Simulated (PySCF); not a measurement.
C3H6GeO, SMILES C#CC[O][GeH3].

Geometry optimised at TPSSh-D3(BJ)/def2-SVP. This is a generated structure with no PubChem entry under its InChIKey; it may be hypothetical. The values are those of a single conformer.

Two levels are set side by side: TDA-PBE/def2-SVPD (PySCF) and TDA-CAM-B3LYP/def2-SVPD (PySCF). Vertical, same geometry. The lowest singlet is HOMO→LUMO 99 % with PBE and HOMO→LUMO 55 %, HOMO→LUMO+5 29 % with the other functional; states are paired by order. Differences are taken from unrounded values.

| quantity | TDA-CAM-B3LYP | TDA-PBE | TDA-PBE minus TDA-CAM-B3LYP |
|---|---|---|---|
| lowest singlet excitation (eV) | 6.06 | 5.17 | -0.89 |
| lowest triplet excitation (TDA) (eV) | 5.21 | 4.91 | -0.30 |
| first bright state (f over 0.05) (eV) | 7.68 | 5.93 | -1.74 |
| its oscillator strength | 0.08 | 0.09 | 0.01 |

A lower first singlet is the usual sign of a functional without exact exchange. Differences between two approximate levels are no errors against the true value.

Rough cost on one machine, each run with all the roots and properties that it gave: TDA-CAM-B3LYP against TDA-PBE about 5 times.
